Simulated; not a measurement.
All-electron atom: Tm2+ in [Kr] 4d10 4f13 5s2 5p5 5f1 (not the ground configuration). All-electron calculation, Dirac Kohn-Sham, PBE, spin-unpolarised, spherical densities, finite nucleus; open shells fill j = l - 1/2 first; Fermi nuclear charge, rms radius 5.2256 fm. Program: a radial shooting solver on a logarithmic mesh with Libxc functionals.

Normalised radial functions P(r) = r R(r) (large component), r in bohr:

| r | 5s1/2 | 4f7/2 | 5d5/2 |
|---|---|---|---|
| 0.001002 | 0.0514 | 0.0000 | 0.0000 |
| 0.001632 | 0.0745 | 0.0000 | 0.0000 |
| 0.002637 | 0.1041 | 0.0000 | 0.0000 |
| 0.004262 | 0.1376 | 0.0000 | 0.0001 |
| 0.006943 | 0.1651 | 0.0000 | 0.0005 |
| 0.01122 | 0.1612 | 0.0001 | 0.0020 |
| 0.01813 | 0.0881 | 0.0004 | 0.0070 |
| 0.02954 | -0.0802 | 0.0024 | 0.0231 |
| 0.04774 | -0.2514 | 0.0120 | 0.0643 |
| 0.07714 | -0.1694 | 0.0530 | 0.1407 |
| 0.1257 | 0.2562 | 0.1933 | 0.2011 |
| 0.2031 | 0.2826 | 0.5171 | 0.0849 |
| 0.3282 | -0.4388 | 0.9535 | -0.2193 |
| 0.5347 | -0.2339 | 1.1318 | -0.2551 |
| 0.8641 | 0.8871 | 0.8686 | 0.2144 |
| 1.396 | 0.9002 | 0.4688 | 0.6750 |
| 2.275 | 0.2447 | 0.1690 | 0.6583 |
| 3.676 | 0.0159 | 0.0341 | 0.2976 |
| 5.941 | 0.0001 | 0.0026 | 0.0512 |
| 9.679 | 0.0000 | 0.0000 | 0.0015 |
| 15.64 | 0.0000 | 0.0000 | 0.0000 |

5s1/2: eigenvalue -76.806 eV, 4 radial nodes at r = 0.0241, 0.0958, 0.250, 0.591 bohr, <r> = 1.22 bohr, 90 % of the charge inside 1.76 bohr. 4f7/2: eigenvalue -25.972 eV, 0 radial nodes, <r> = 0.788 bohr, 90 % of the charge inside 1.37 bohr. 5d5/2 (empty): eigenvalue -19.285 eV, 2 radial nodes at r = 0.235, 0.720 bohr, <r> = 2.17 bohr, 90 % of the charge inside 3.32 bohr.

The run behind this needed 0.19 s of wall time on one thread (processor not recorded).
